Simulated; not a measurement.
Question: Charge is removed step by step from the 3p up level of Si+, starting from [Ne] 3s2 3p(up 1, down 0). All-electron calculation, scalar-relativistic Kohn-Sham, PBE, spin-polarised, spherical densities, point nucleus. Program: a radial shooting solver on a logarithmic mesh with Libxc functionals. At the starting occupation the eigenvalue is -12.115 eV. Estimate the energy to remove one whole electron from this level, the eigenvalue at the end, and how far E(n) bends from a straight line.

Answer: Delta-SCF 16.266 eV; final eigenvalue -20.504 eV; the deviation from the straight line is -1.051 eV at 0.5 electron removed, the largest on the grid computed. Slater's transition state (half an electron removed) gives 16.244 eV. Integrating minus the eigenvalue over the occupation (Janak's theorem) gives 16.266 eV. In this scalar-relativistic scheme the density is built from large components alone, so the theorem holds only approximately. The mean slope of the eigenvalue, de/dn, is 8.39 eV per electron. Ionisation energy of Si+ in the NIST Atomic Spectra Database: 16.346 eV (measured).

Time and hardware: 11 timed runs behind this took 0.12 to 0.17 s of wall time each (median 0.15 s), on one thread (processor not recorded).
